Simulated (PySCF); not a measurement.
Isomers of C5H12Ge. Method used: PySCF, PBE0-D3(BJ)/def2-SVP geometry optimisation, gas phase. One conformer each; no zero-point energy, no entropy. No frequencies were run at this level. Point groups hold within 0.08 Å.

Problem. Rank from lowest to highest electronic energy at this level (kcal/mol).
A. Ge(vinyl)Me3, `C=[CH][Ge]([CH3])([CH3])[CH3]`
B. `[CH2:1]1[CH2:2][CH2:3][GeH2:4][CH2:5][CH2:6]1` with C6–C1–C2–C3 -67°, C1–C2–C3–Ge4 55°, C2–C3–Ge4–C5 -43°, C3–Ge4–C5–C6 43°

Solution. B (0.0), A (14.1).

```tsv
SMILES	E (Eh)	E rel (kcal/mol)	dipole (D)	point group	A, B, C (MHz)
C1C[CH2][GeH2][CH2]C1	-2273.87414	0.0	0.77	Cs	3505, 2036, 1414
C=[CH][Ge]([CH3])([CH3])[CH3]	-2273.85164	14.1	0.20	C1	2881, 1818, 1793
```

Of two timed runs behind this (PBE0-D3(BJ)/def2-SVP geometry optimisation), the shorter took 2.6 min of wall time and the longer 2.8 min, on one thread of Arm Neoverse N1 (where recorded). Some shared hosts.
